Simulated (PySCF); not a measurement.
Isomers of C7H14GeO, from PySCF, PBE0-D3(BJ)/def2-SVP geometry optimisation, gas phase. One conformer each, no zero-point energy, no frequencies.

**Question.** Which is lowest in electronic energy at this level?
A. `[CH3:1][C@H:2]1[CH2:3][C@:4]2([CH2:5][C@@H:6]2[O:7][GeH3:8])[CH2:9]1` with C5–C6–O7–Ge8 76°: A = 2696, B = 502.5, C = 461.6 MHz, dipole 1.04 D
B. `[CH:1]#[C:2][CH2:3][C:4]([CH3:5])([CH3:6])[CH2:7][O:8][GeH3:9]` with C2–C3–C4–C5 64°, C3–C4–C7–O8 -58°, C4–C7–O8–Ge9 113°: A = 1612, B = 736.4, C = 579.6 MHz, dipole 0.67 D
C. `[CH2:1]=[CH:2][CH2:3]/[C:4]([CH3:5])=[C:6](\[CH3:7])[O:8][GeH3:9]` with C1–C2–C3–C4 125°, C2–C3–C4–C5 95°, C4–C6–O8–Ge9 -132°: A = 2042, B = 506.1, C = 453.6 MHz, dipole 1.36 D
D. `[CH2:1]=[C:2]([CH2:3]/[CH:4]=[CH:5]/[CH2:6][CH3:7])[O:8][GeH3:9]` with C1–C2–C3–C4 113°, C2–C3–C4–C5 129°, C4–C5–C6–C7 -121°, C1–C2–O8–Ge9 -164°: A = 1391, B = 640.2, C = 460.6 MHz, dipole 2.48 D
E. `[CH3:1][CH2:2][C@@H:3]1[CH:4]=[CH:5][C@@H:6]([O:7][CH3:8])[GeH2:9]1` with C1–C2–C3–C4 -177°, C5–C6–O7–C8 -74°, C2–C3–C4–C5 -132°, C4–C5–C6–O7 -108°, C5–C6–Ge9–C3 -10°, C2–C3–Ge9–C6 133°: A = 2524, B = 722.5, C = 598.2 MHz, dipole 1.17 D
F. `[CH3:1][CH:2]([CH3:3])[O:4][C:5]1=[CH:6][CH2:7][GeH2:8][CH2:9]1` with C1–C2–O4–C5 79°, C2–O4–C5–C6 1°: A = 3224, B = 496.7, C = 460.8 MHz, dipole 1.25 D

**Answer.** F. That is `CC(C)OC1=C[CH2][GeH2][CH2]1`, 15.8 kcal/mol below the next.

```tsv
SMILES	mapped SMILES	E (Eh)	relative (kcal/mol)	relative (kJ/mol)	dipole (D)
CC(C)OC1=C[CH2][GeH2][CH2]1	[CH3:1][CH:2]([CH3:3])[O:4][C:5]1=[CH:6][CH2:7][GeH2:8][CH2:9]1	-2426.21335	0.0	0.0	1.25
C=CC/C(C)=C(\C)[O][GeH3]	[CH2:1]=[CH:2][CH2:3]/[C:4]([CH3:5])=[C:6](\[CH3:7])[O:8][GeH3:9]	-2426.18817	15.8	66.1	1.36
C=C(C/C=C/CC)[O][GeH3]	[CH2:1]=[C:2]([CH2:3]/[CH:4]=[CH:5]/[CH2:6][CH3:7])[O:8][GeH3:9]	-2426.18786	16.0	66.9	2.48
CC[C@@H]1C=C[C@@H](OC)[GeH2]1	[CH3:1][CH2:2][C@@H:3]1[CH:4]=[CH:5][C@@H:6]([O:7][CH3:8])[GeH2:9]1	-2426.18303	19.0	79.6	1.17
C[C@H]1C[C@]2(C[C@@H]2[O][GeH3])C1	[CH3:1][C@H:2]1[CH2:3][C@:4]2([CH2:5][C@@H:6]2[O:7][GeH3:8])[CH2:9]1	-2426.18081	20.4	85.4	1.04
C#CCC(C)(C)C[O][GeH3]	[CH:1]#[C:2][CH2:3][C:4]([CH3:5])([CH3:6])[CH2:7][O:8][GeH3:9]	-2426.15866	34.3	143.6	0.67
```

As drawn, the lowest has a C=C bond outside aromatic rings, which the highest lacks; the highest has a C≡C bond and a quaternary carbon, which the lowest lacks.

Time and hardware: 6 timed runs behind this (PBE0-D3(BJ)/def2-SVP geometry optimisation; inputs of 23 atoms) took 4.9 to 22 min of wall time each (median 6.6 min), on one thread of Arm Neoverse N1 or Arm Neoverse V1. The hosts were shared with other jobs.
